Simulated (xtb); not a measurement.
xtb input (GFN2-xTB):

```bash
xtb mol.xyz --gfn 2 --ohess tight --chrg 1 --uhf 0
```
mol.xyz:
```
17

C     -0.53167858     1.39380613    -0.53331552
C     -0.41573274    -0.12726349    -0.38114306
C     -1.74228801    -0.71131327     0.12339779
C      0.73143334    -0.57965605     0.61685884
N      2.01977193    -0.09372548     0.09496957
H      0.34217196     1.78313350    -0.93485032
H     -0.75788583     1.85949637     0.48244925
H     -1.40160586     1.59619808    -1.21953425
H     -0.21926346    -0.58977275    -1.32386311
H     -1.67697131    -1.81835821     0.19214352
H     -2.52922942    -0.47013200    -0.58850264
H     -2.01914689    -0.37121977     1.10507753
H      0.74489577    -1.63103935     0.73009574
H      0.53810463    -0.08720429     1.58394466
H      2.20696252    -0.49310904    -0.76729386
H      2.75402531    -0.47907827     0.72728692
H      1.97492043     0.88783868     0.06075166
```

Output:

```
           -------------------------------------------------
          |                Calculation Setup                |
           -------------------------------------------------

           -------------------------------------------------
          |                 G F N 2 - x T B                 |
           -------------------------------------------------

        Reference                      10.1021/acs.jctc.8b01176
      * Hamiltonian:
        H0-scaling (s, p, d)           1.850000    2.230000    2.230000
        zeta-weighting                 0.500000
      * Dispersion:
        s8                             2.700000
        a1                             0.520000
        a2                             5.000000
        s9                             5.000000
      * Repulsion:
        kExp                           1.500000    1.000000
        rExp                           1.000000
      * Coulomb:
        alpha                          2.000000
        third order                    shell-resolved
        anisotropic                    true
        a3                             3.000000
        a5                             4.000000
        cn-shift                       1.200000
        cn-exp                         4.000000
        max-rad                        5.000000

          ...................................................
          :                      SETUP                      :
          :.................................................:
          :  # basis functions                  32          :
          :  # atomic orbitals                  32          :
          :  # shells                           22          :
          :  # electrons                        32          :
          :  max. iterations                   250          :
          :  Hamiltonian                  GFN2-xTB          :
          :  restarted?                      false          :
          :  GBSA solvation                  false          :
          :  PC potential                    false          :
          :  electronic temp.          300.0000000     K    :
          :  accuracy                    1.0000000          :
          :  -> integral cutoff          0.2500000E+02      :
          :  -> integral neglect         0.1000000E-07      :
          :  -> SCF convergence          0.1000000E-05 Eh   :
          :  -> wf. convergence          0.1000000E-03 e    :
          :  Broyden damping             0.4000000          :
          :  net charge                          1          :
          :  unpaired electrons                  0          :
          ...................................................

 iter      E             dE          RMSdq      gap      omega  full diag
   1    -17.3096549 -0.173097E+02  0.352E+00   12.51       0.0  T
   2    -17.4209482 -0.111293E+00  0.183E+00   10.64       1.0  T
   3    -17.4239784 -0.303025E-02  0.113E+00    9.95       1.0  T
   4    -17.4244716 -0.493187E-03  0.183E-01    9.33       1.0  T
   5    -17.4245599 -0.882294E-04  0.870E-02    9.32       1.0  T
   6    -17.4245674 -0.752142E-05  0.223E-02    9.37       1.1  T
[...]
   6 C    7 N           1     1.4953113     1.4953113     1.4953113

           -------------------------------------------------
          |               Frequency Printout                |
           -------------------------------------------------
 projected vibrational frequencies (cm⁻¹)
eigval :       -0.00    -0.00    -0.00     0.00     0.00     0.00
eigval :       89.93   185.29   205.64   233.26   255.02   361.90
eigval :      427.51   454.65   814.04   841.31   942.22   954.48
eigval :      961.58   975.95   996.30  1009.07  1156.94  1178.84
eigval :     1181.30  1236.90  1282.10  1315.70  1329.58  1352.95
eigval :     1414.53  1420.13  1430.20  1438.39  1452.21  1477.66
eigval :     1488.99  1490.65  1513.58  2945.59  3006.00  3016.65
eigval :     3025.87  3044.86  3056.54  3057.62  3074.02  3078.16
eigval :     3197.88  3247.34  3264.48
 reduced masses (amu)
   1:  9.91   2:  9.05   3: 10.06   4: 10.59   5:  9.73   6:  9.32   7:  6.86   8:  1.80
   9:  2.17  10:  2.28  11:  7.72  12:  7.95  13:  7.61  14:  8.11  15:  4.45  16:  4.84
  17:  5.99  18:  3.32  19:  2.69  20:  4.95  21:  8.72  22:  6.24  23:  7.21  24:  6.48
  25:  6.79  26:  3.24  27:  3.49  28:  4.85  29:  4.56  30:  2.96  31:  2.36  32:  2.52
  33:  2.60  34:  1.91  35:  1.93  36:  1.55  37:  1.57  38:  1.53  39:  1.53  40:  1.76
  41:  1.75  42:  1.86  43:  1.66  44:  1.79  45:  1.94  46:  1.63  47:  1.61  48:  1.64
  49:  1.86  50:  1.82  51:  1.69
 IR intensities (km·mol⁻¹)
   1: 12.60   2:  7.84   3: 12.36   4: 20.82   5:  6.67   6:  6.82   7:  9.01   8:  4.53
   9:  0.94  10:  0.33  11: 18.75  12:  5.08  13:  5.26  14:  5.05  15: 39.76  16: 13.35
  17: 20.62  18:  3.22  19: 30.33  20: 10.38  21: 24.38  22: 17.13  23:  4.28  24:  0.68
  25:  1.34  26: 24.12  27:  9.25  28: 19.59  29: 12.18  30:188.52  31: 52.56  32: 43.23
  33: 49.81  34: 41.37  35: 14.72  36:  1.63  37: 11.73  38:  8.31  39: 14.97  40: 25.32
  41: 41.99  42:  2.59  43:  4.27  44: 12.47  45: 23.81  46: 19.16  47:  3.33  48:  4.75
  49:112.65  50: 60.40  51: 62.65
 Raman intensities (Ä⁴*amu⁻¹)
   1:  0.00   2:  0.00   3:  0.00   4:  0.00   5:  0.00   6:  0.00   7:  0.00   8:  0.00
   9:  0.00  10:  0.00  11:  0.00  12:  0.00  13:  0.00  14:  0.00  15:  0.00  16:  0.00
  17:  0.00  18:  0.00  19:  0.00  20:  0.00  21:  0.00  22:  0.00  23:  0.00  24:  0.00
  25:  0.00  26:  0.00  27:  0.00  28:  0.00  29:  0.00  30:  0.00  31:  0.00  32:  0.00
  33:  0.00  34:  0.00  35:  0.00  36:  0.00  37:  0.00  38:  0.00  39:  0.00  40:  0.00
  41:  0.00  42:  0.00  43:  0.00  44:  0.00  45:  0.00  46:  0.00  47:  0.00  48:  0.00
  49:  0.00  50:  0.00  51:  0.00
 output can be read by thermo (or use thermo option).
 writing <g98.out> molden fake output.
 recommended (thermochemical) frequency scaling factor: 1.0
           -------------------------------------------------
          |             Thermodynamic Functions             |
           -------------------------------------------------

c1  symmetry found (for desy threshold:  0.10E+00) used in thermo

          ...................................................
          :                      SETUP                      :
          :.................................................:
          :  # frequencies                          45      :
          :  # imaginary freq.                       0      :
          :  linear?                             false      :
          :  only rotor calc.                    false      :
          :  symmetry                               c1      :
          :  rotational number                       1      :
          :  scaling factor                  1.0000000      :
          :  rotor cutoff                   50.0000000 cm⁻¹ :
Note: The following floating-point exceptions are signalling: IEEE_UNDERFLOW_FLAG IEEE_DENORMAL
normal termination of xtb
          :  imag. cutoff                  -20.0000000 cm⁻¹ :
          :.................................................:

    mode    ω/cm⁻¹     T·S(HO)/kcal·mol⁻¹    T·S(FR)/kcal·mol⁻¹   T·S(vib)
   ------------------------------------------------------------------------
       1     89.93    -1.09168 ( 91.28%)    -0.88224 (  8.72%)    -1.07341
       2    185.29    -0.67813 ( 99.47%)    -0.66831 (  0.53%)    -0.67808
       3    205.64    -0.62075 ( 99.65%)    -0.63745 (  0.35%)    -0.62080
       4    233.26    -0.55269 ( 99.79%)    -0.60015 (  0.21%)    -0.55279
       5    255.02    -0.50556 ( 99.85%)    -0.57374 (  0.15%)    -0.50566
   ------------------------------------------------------------------------

   temp. (K)  partition function   enthalpy   heat capacity  entropy
                                   cal/mol     cal/K/mol   cal/K/mol   J/K/mol
 298.15  VIB   28.1                 2713.887     19.267     15.674
         ROT  0.108E+06              888.752      2.981     26.020
         INT  0.305E+07             3602.640     22.248     41.693
         TR   0.618E+27             1481.254      4.968     38.809
         TOT                        5083.8935    27.2158    80.5018   336.8197

       T/K    H(0)-H(T)+PV         H(T)/Eh          T*S/Eh         G(T)/Eh
   ------------------------------------------------------------------------
    298.15    0.810170E-02    0.167309E+00    0.382490E-01    0.129060E+00
   ------------------------------------------------------------------------

         :::::::::::::::::::::::::::::::::::::::::::::::::::::
         ::                  THERMODYNAMIC                  ::
         :::::::::::::::::::::::::::::::::::::::::::::::::::::
         :: total free energy         -17.043831404625 Eh   ::
         ::.................................................::
         :: total energy              -17.172891130238 Eh   ::
         :: zero point energy           0.159207045016 Eh   ::
         :: G(RRHO) w/o ZPVE           -0.030147319403 Eh   ::
         :: G(RRHO) contrib.            0.129059725613 Eh   ::
         :::::::::::::::::::::::::::::::::::::::::::::::::::::

optimized geometry written to: xtbopt.xyz

           -------------------------------------------------
          | TOTAL ENERGY              -17.172891130238 Eh   |
          | TOTAL ENTHALPY            -17.005582385245 Eh   |
          | TOTAL FREE ENERGY         -17.043831404625 Eh   |
          | GRADIENT NORM               0.000159462572 Eh/α |
          | HOMO-LUMO GAP               8.685564328385 eV   |
           -------------------------------------------------

------------------------------------------------------------------------
------------------------------------------------------------------------
 total:
 SCF:
 ANC optimizer:
 analytical hessian:
```

It need not be the lowest isomer of its formula.
